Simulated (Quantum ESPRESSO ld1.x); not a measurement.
Species: Pa IV. Configuration: [Rn] 6d2 (not the ground configuration). All-electron calculation, Dirac Kohn-Sham, revPBE, spin-unpolarised, spherical densities, point nucleus; open shells are shared between the two j in proportion to 2j + 1. Program: ld1.x of Quantum ESPRESSO 7.5.

Unscreened Slater integrals over Kohn-Sham orbitals (eV). Large and small components are both included.

integral          value
F0(6d5/2,6d5/2)  9.9041
F2(6d5/2,6d5/2)  5.3697
F4(6d5/2,6d5/2)  3.6391
F0(6d5/2,6d3/2)  10.058
F2(6d5/2,6d3/2)  5.4468
G2(6d5/2,6d3/2)  5.4361
G4(6d5/2,6d3/2)  3.6850
F0(6d5/2,6p3/2)  11.188
F2(6d5/2,6p3/2)  5.5953
G1(6d5/2,6p3/2)  6.2683
G3(6d5/2,6p3/2)  3.9782
F0(6d5/2,6p1/2)  11.518
G3(6d5/2,6p1/2)  3.2265
F0(6d3/2,6d3/2)  10.221
F2(6d3/2,6d3/2)  5.5410
F0(6d3/2,6p3/2)  11.437
F2(6d3/2,6p3/2)  5.8275
G1(6d3/2,6p3/2)  6.7589
G3(6d3/2,6p3/2)  4.2767
F0(6d3/2,6p1/2)  11.799
G1(6d3/2,6p1/2)  5.5514
F0(6p3/2,6p3/2)  13.451
F2(6p3/2,6p3/2)  7.4058
F0(6p3/2,6p1/2)  14.155
G2(6p3/2,6p1/2)  7.3945
F0(6p1/2,6p1/2)  15.046

Run time: the calculation behind this took 0.93 s on one thread (processor not recorded).
